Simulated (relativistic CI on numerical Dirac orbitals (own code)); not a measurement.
Radial parameters of Rf XLV

Method of calculation: Dirac-Coulomb-Breit CI, orbitals from a KLI potential per configuration, a model potential for QED, unscaled Slater integrals (own radial code, finite nucleus).

Slater integrals F^k, G^k are unscaled and averaged over j, outside the closed core [Kr]; ζ comes from projecting the Hamiltonian with its Breit term on Σ l·s of the shell.

- 4d10 4f13 5s: ζ(4f) = 56364, G^3(4f,5s) = 56191 cm⁻¹; <r>(4f) = 0.2708, <r^2>(4f) = 0.08389, <r>(5s) = 0.4768, <r^2>(5s) = 0.2539 (bohr units).
- 4d10 4f12 5s2: F^2(4f,4f) = 391090, F^4(4f,4f) = 255390, F^6(4f,4f) = 186910, ζ(4f) = 57141 cm⁻¹; <r>(4f) = 0.2693, <r^2>(4f) = 0.08294 (bohr units).
- 4d10 4f13 5p: ζ(4f) = 56470, F^2(4f,5p) = 158690, G^2(4f,5p) = 46978, G^4(4f,5p) = 44933, ζ(5p) = 929060 cm⁻¹; <r>(4f) = 0.2707, <r^2>(4f) = 0.0838, <r>(5p) = 0.5155, <r^2>(5p) = 0.2983 (bohr units).

Averages of the first 10 configurations, taken without configuration mixing, which lowers the lowest level and can move excited configurations by several eV; other configurations of the list can lie among them:

```
  Configuration  Parity  States  Average energy above the lowest level (eV)
      4d10 4f14    even       1                                         0.1
   4d10 4f13 5s     odd      28                                       323.0
  4d10 4f12 5s2    even      91                                       661.3
   4d10 4f13 5p    even      84                                       533.7
4d10 4f12 5s 5p     odd    1092                                       867.9
   4d10 4f13 5d     odd     140                                       755.4
    4d9 4f14 5s    even      20                                       805.2
  4d10 4f12 5p2    even    1365                                      1083.5
4d10 4f12 5s 5d    even    1820                                      1093.3
   4d9 4f13 5s2     odd     140                                      1140.0
```

The run behind this needed 1.1 s of wall time on one thread (processor not recorded).
